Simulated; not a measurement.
Reactions of `[GeH3][c]1ccccc1`.

Program: an electronic-structure code. Geometries: PBE0-D4/def2-TZVP. ΔE: electronic, gas phase. CCSD(T)/CBS adds triple-zeta CCSD(T) − MP2 to the extrapolated MP2 energy (def2 sets, frozen cores). DFT in def2-TZVPP. For Ge outer-core shells are correlated without core-valence functions, which leaves a few kJ/mol of doubt a bond. Scalar relativity is left out up to krypton. Each species was taken in one conformer, which may not be the lowest.

| reaction | MP2/CBS(def2) (kcal/mol) | ωB97M-V (kcal/mol) | HF/CBS(def2) (kcal/mol) | B2PLYP (kcal/mol) | CCSD(T)/CBS(def2) (kcal/mol) |
| --- | --- | --- | --- | --- | --- |
| `[GeH3][c]1ccccc1` + `[CH3][Al]([OH])[F]` → `[CH3][Al]([F])[O][GeH3]` + `c1ccccc1` | -10.0 | -12.4 | -19.3 | -13.4 | -11.2 |
| `[GeH3][c]1ccccc1` + `CCS` → `CCSc1ccccc1` + GeH₄ | 3.6 | 3.7 | 7.4 | 4.3 | 4.6 |
| `[GeH3][c]1ccccc1` + `C[SiH2]N` → `C[SiH2][NH][GeH3]` + `c1ccccc1` | -4.9 | -6.3 | -9.8 | -6.5 | -5.8 |
| `[GeH3][c]1ccccc1` + `FC1CC1` → `F[C@H]1C[C@@H]1[GeH3]` + `c1ccccc1` | -0.4 | -1.0 | -1.4 | -0.6 | -0.9 |
| `[GeH3][c]1ccccc1` + `C[O][GeH]([F])[F]` → `[F][GeH]([F])[GeH3]` + `COc1ccccc1` | 16.8 | 11.1 | 15.4 | 12.5 | 14.3 |
| `[GeH3][c]1ccccc1` + `[SiH3]S` → `[SiH3][S][GeH3]` + `c1ccccc1` | -15.5 | -16.3 | -18.2 | -16.0 | -15.5 |

Largest T1 diagnostic: 0.012, for `[F][GeH]([F])[GeH3]`.

Wall-clock times of runs on species here: PBE0-D4/def2-TZVP vibrational analysis (12 runs), 17 s to 4.5 min each. They ran on 2 to 4 threads of various AMD EPYC, Arm Neoverse and Intel Xeon processors (where recorded), plus one NVIDIA H100 GPU for 3 of the runs. Some shared hosts and GPUs; development build.
